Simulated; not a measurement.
C₂H₆Li₂O₂⁺, that is (LiOMe)2 ring with one electron fewer. Charge 1, multiplicity 2. Geometry r2SCAN-D4/def2-SVP, that of the neutral singlet; atoms count from 1.

```
atom   x (Å)   y (Å)   z (Å)
 Li1   0.551  -0.965   0.199
  O2   1.183   0.689   0.079
  C3   2.372   1.382   0.159
 Li4  -0.551   0.965  -0.200
  O5  -1.183  -0.689  -0.080
  C6  -2.372  -1.382  -0.159
  H7   2.715   1.783  -0.824
  H8   3.217   0.761   0.538
  H9   2.324   2.262   0.843
 H10  -2.715  -1.782   0.824
 H11  -2.324  -2.263  -0.842
 H12  -3.217  -0.761  -0.538
```

Q: Estimate the Mulliken populations from the PBE0/def2-TZVP orbitals of the program.

A: 
```
atom  charge (e)  spin (α − β)
 Li1        0.85         -0.02
  O2       -0.70          0.42
  C3       -0.17         -0.01
 Li4        0.85         -0.02
  O5       -0.70          0.42
  C6       -0.17         -0.01
  H7        0.19          0.06
  H8        0.15          0.00
  H9        0.18          0.04
 H10        0.19          0.06
 H11        0.18          0.04
 H12        0.15          0.00
```
Mulliken values depend strongly on the basis.

Q: Where does the spin sit?

A: Summed by element: Li -0.04, O 0.85, C -0.01, H 0.21, of 1 unpaired in all. Largest on single atoms: O5 0.42, O2 0.42, H10 0.06.

Q: And the Mayer bond orders between heavy atoms (over 0.3)?

A: O2–C3 0.97 (1.38 Å); O5–C6 0.97 (1.38 Å).
